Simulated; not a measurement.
Values are calculated unless marked as measured or tabulated.
Cu4+, configuration [Ar] 3d7. Code: a radial shooting solver on a logarithmic mesh with Libxc functionals. Model: Dirac Kohn-Sham, PBEsol, spin-unpolarised, spherical densities, point nucleus; open shells fill j = l - 1/2 first.

Unscreened Slater integrals over Kohn-Sham orbitals (hartree). Large and small components are both included. Empty in this configuration: 4s1/2.

\begin{tabular}{lr}
integral & value \\ \hline
F0(3d5/2,3d5/2) & 1.1403 \\
F2(3d5/2,3d5/2) & 0.53809 \\
F4(3d5/2,3d5/2) & 0.33685 \\
F0(3d5/2,3d3/2) & 1.1429 \\
F2(3d5/2,3d3/2) & 0.53920 \\
G2(3d5/2,3d3/2) & 0.53858 \\
G4(3d5/2,3d3/2) & 0.33716 \\
F0(3d5/2,3p3/2) & 1.1828 \\
F2(3d5/2,3p3/2) & 0.56563 \\
G1(3d5/2,3p3/2) & 0.69418 \\
G3(3d5/2,3p3/2) & 0.42545 \\
F0(3d5/2,3p1/2) & 1.1903 \\
G3(3d5/2,3p1/2) & 0.42834 \\
F0(3d5/2,4s1/2) & 0.59011 \\
G2(3d5/2,4s1/2) & 0.066399 \\
F0(3d3/2,3d3/2) & 1.1455 \\
F2(3d3/2,3d3/2) & 0.54032 \\
F0(3d3/2,3p3/2) & 1.1856 \\
F2(3d3/2,3p3/2) & 0.56669 \\
G1(3d3/2,3p3/2) & 0.69486 \\
G3(3d3/2,3p3/2) & 0.42593 \\
F0(3d3/2,3p1/2) & 1.1930 \\
G1(3d3/2,3p1/2) & 0.70130 \\
F0(3d3/2,4s1/2) & 0.59047 \\
G2(3d3/2,4s1/2) & 0.065868 \\
F0(3p3/2,3p3/2) & 1.2381 \\
F2(3p3/2,3p3/2) & 0.62022 \\
F0(3p3/2,3p1/2) & 1.2461 \\
G2(3p3/2,3p1/2) & 0.62342 \\
F0(3p3/2,4s1/2) & 0.59755 \\
G1(3p3/2,4s1/2) & 0.046533 \\
F0(3p1/2,3p1/2) & 1.2542 \\
F0(3p1/2,4s1/2) & 0.59847 \\
G1(3p1/2,4s1/2) & 0.046125 \\
F0(4s1/2,4s1/2) & 0.47195 \\
\end{tabular}

The calculation behind this needed 0.11 s (wall time) on one thread (processor not recorded).
